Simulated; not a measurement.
All-electron atom: Pr4+ in [Xe] 4f1.

All-electron calculation, scalar-relativistic Kohn-Sham, LDA (Slater exchange, Perdew-Zunger correlation), spin-polarised, spherical densities, finite nucleus; open shells are filled with parallel spins first (spin-orbit coupling, left out, can overturn this in heavy ions); Fermi nuclear charge, rms radius 4.8919 fm. Program: a radial shooting solver on a logarithmic mesh with Libxc functionals.

Energy parts (eV):
| part | energy |
|---|---|
| total | -251087.11 |
| kinetic | 266595.97 |
| electron-nucleus | -606564.82 |
| Hartree | 94520.06 |
| exchange-correlation | -5638.31 |

Orbitals (lengths in bohr, moments of r in powers of bohr):
| orbital | occ. | eigenvalue (eV) | <r^2> |
|---|---|---|---|
| 1s up | 1 | -41820.12 | 0.0007908 |
| 1s down | 1 | -41820.12 | 0.0007908 |
| 2s up | 1 | -6772.616 | 0.01255 |
| 2s down | 1 | -6772.607 | 0.01255 |
| 2p up | 3 | -6068.653 | 0.01002 |
| 2p down | 3 | -6068.647 | 0.01002 |
| 3s up | 1 | -1503.242 | 0.08500 |
| 3s down | 1 | -1502.913 | 0.08498 |
| 3p up | 3 | -1280.209 | 0.08497 |
| 3p down | 3 | -1279.884 | 0.08494 |
| 3d up | 5 | -965.9760 | 0.07230 |
| 3d down | 5 | -965.7188 | 0.07227 |
| 4s up | 1 | -339.9664 | 0.4337 |
| 4s down | 1 | -339.1373 | 0.4337 |
| 4p up | 3 | -266.6098 | 0.4882 |
| 4p down | 3 | -265.7835 | 0.4882 |
| 4d up | 5 | -161.4643 | 0.5949 |
| 4d down | 5 | -160.6507 | 0.5953 |
| 4f up | 1 | -49.2665 | 1.071 |
| 4f down | 0 | -48.5329 | 1.084 |
| 5s up | 1 | -81.4131 | 2.269 |
| 5s down | 1 | -80.9775 | 2.280 |
| 5p up | 3 | -61.6816 | 2.896 |
| 5p down | 3 | -61.3429 | 2.913 |
| 5d up | 0 | -36.0811 | 4.872 |
| 5d down | 0 | -35.8982 | 4.910 |
| 5f up | 0 | -16.5052 | 14.23 |
| 5f down | 0 | -16.4544 | 14.34 |
| 6s up | 0 | -29.9336 | 10.05 |
| 6s down | 0 | -29.8511 | 10.09 |
| 6p up | 0 | -24.0851 | 13.13 |
| 6p down | 0 | -24.0196 | 13.19 |

The highest occupied level is 4f up at -49.266 eV. Summed over all electrons, <r^2> = 34.28 bohr^2, which gives a Langevin (diamagnetic) susceptibility term of -27.2 x 10^-6 cm^3/mol. For comparison, the ionisation energy in NIST's Atomic Spectra Database is 57.53 eV (semi-empirical). In exact Kohn-Sham theory the highest level is minus the ionisation energy, but local and semilocal functionals leave it too shallow, through self-interaction and a potential that decays too fast; potentials with the right tail come closer. The electron density at the nucleus is 4.318e+05 e/bohr^3 (large components only). Spin moment in Bohr magnetons: 1. The density falls to 0.001 e/bohr^3 at r = 3.26 bohr.

The run behind this needed 0.18 s on one thread (processor not recorded).
